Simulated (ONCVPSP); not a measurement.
# potassium (K) ONCV: all-electron and pseudo phase curves

potassium, optimised norm-conserving Vanderbilt (ONCV), made with ONCVPSP 4.0.1 (PBE, scalar-relativistic). Core [Ne], reference 3s2 3p6 4s0.5 (charge +0.5). Waves: 3s+4s: rc 2.50 bohr, ncon 5, nbas 8, qcut 5 1/bohr, 2 projectors; 3p: rc 1.75 bohr, ncon 4, nbas 7, qcut 9.8 1/bohr, 1 projector; d scattering state at 0.39 Ha: rc 2.50 bohr, ncon 4, nbas 7, qcut 4.4 1/bohr, 1 projector. Local part: polynomial inside 1.30 bohr (lpopt 3, dvloc0 1 Ha). Core correction: none.

In the d channel the program set the typed energies aside and used 0.050 Ha.

The phase is arctan(r·R′/R) of the radial function R(r), unwrapped; energies in Ha, scanned from -3 to 5 Ha. A pole is an energy at which the radial function vanishes at the test radius. The pseudo phase is shifted by a multiple of π to meet the all-electron one at the reference energy, and phase errors are pseudo minus all-electron; the curves can meet again beyond the range given. Levels narrower than the energy grid can be missing from the lists of poles.

For each channel, where are the poles, and over which energies does the pseudopotential scatter like the atom?

| channel | radius (bohr) | reference energy (Ha) | poles, all-electron | poles, pseudo | unbroken range about the reference energy with phases within 0.05 rad | phase error 1 Ha above the reference energy (rad) |
| --- | --- | --- | --- | --- | --- | --- |
| s | 2.53 | -0.16 | -1.32, 2.04 | -1.32, 2.01 | below 3.2 | -0.001 |
| p | 1.78 | -0.79 | 0.05 | 0.05 | below 1.9 | -0.002 |
| d | 2.53 | 0.05 | 0.37, 2.95 | 0.39, 4.12 | below 0.6 | +0.328 |

Phases in the d channel:

```tsv
E (Ha)	all-electron	pseudo
-2.98	1.377	1.377
-2.54	1.357	1.357
-2.10	1.330	1.330
-1.66	1.291	1.291
-1.22	1.225	1.227
-0.78	1.087	1.092
-0.34	0.543	0.562
0.10	-1.233	-1.232
0.54	-1.702	-1.672
0.98	-2.191	-1.966
1.42	-3.901	-2.784
1.86	-4.446	-4.069
2.30	-4.598	-4.418
2.74	-4.681	-4.548
3.18	-4.745	-4.619
3.62	-4.816	-4.667
4.06	-4.935	-4.707
4.50	-5.339	-4.745
4.94	-7.150	-4.789
```

Timing: the ONCVPSP run behind this took 2.1 s of wall time on one thread (processor not recorded).
